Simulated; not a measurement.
Reactions of C$_{2}$H$_{5}$NSe, SMILES `CC(=N)[SeH]`.

Gas-phase electronic energies from the program, PBE0-D4/def2-TZVP geometries. CCSD(T)/CBS is the MP2 limit (def2-TZVPP, def2-QZVPP) plus CCSD(T) − MP2 in def2-TZVPP, frozen cores. This one scheme is used for every species, atoms too. Functionals use def2-TZVPP. B3LYP here is the variant with VWN-RPA as its local correlation; programs differ in this. No spin–orbit coupling; open shells (•) take unrestricted orbitals. Spin–orbit coupling would lower the free atoms: a little for C; clearly for Se. Bonds to Se are less sure, by a few kJ/mol each and by 10 to 20 or more in all where they break to atoms, as the def2 sets lack core-valence functions. Scalar relativity is left out up to krypton. One conformer a species, not always the lowest.

| reaction | CCSD(T)/CBS(def2) (kJ/mol) |
| --- | --- |
| `CC(=N)[SeH]` + `N=C=CF` → `N=C=C(F)[SeH]` + `CC=N` | 20 |
| `CC(=N)[SeH]` + `C=COC` → `CO/C=C\[SeH]` + `CC=N` | 31 |
| `CC(=N)[SeH]` + HCl → `N=C(Cl)[SeH]` + CH₄ | 32 |
| `CC(=N)[SeH]` + `O[SiH3]` → `O[SiH2][SeH]` + `CC=N` | -91 |
| `CC(=N)[SeH]` + H₂ → `N=C[SeH]` + CH₄ | ? |
| `CC(=N)[SeH]` + `O[SiH2]O` → `CC(=N)O[SiH2]O` + H₂Se | ? |
| `CC(=N)[SeH]` + CH₃NH₂ → `CNC(C)=N` + H₂Se | -34 |
| `CC(=N)[SeH]` + `NC[SiH2]N` → `CN[SiH2]CN` + `N=C[SeH]` | ? |
| `CC(=N)[SeH]` + `NCF` → `NC(F)[SeH]` + `CC=N` | 40 |
| `CC(=N)[SeH]` → 2 C• + 5 H• + N• + Se• | 3286 |

Q: Fill in the missing values. (Estimate.)

A: The calculation gave: `CC(=N)[SeH]` + H₂ → `N=C[SeH]` + CH₄: -37.7 kJ/mol; `CC(=N)[SeH]` + `O[SiH2]O` → `CC(=N)O[SiH2]O` + H₂Se: -19.5 kJ/mol; `CC(=N)[SeH]` + `NC[SiH2]N` → `CN[SiH2]CN` + `N=C[SeH]`: +73.2 kJ/mol.

Largest T1 diagnostic: 0.014, for `N=C=CF`.

Wall-clock times of runs on species here (2 to 15 atoms): PBE0-D4/def2-TZVPP single point (22 runs), 0.05 to 4.8 s each on 2 to 4 threads, plus one NVIDIA H100 GPU for one of the runs; PBE0-D4/def2-TZVP vibrational analysis (16 runs), 0.15 s to 2.3 min each on 2 to 4 threads. They ran on various AMD EPYC, Arm Neoverse and Intel Xeon processors (where recorded). Some hosts and some GPUs were shared, and the program was a development build.
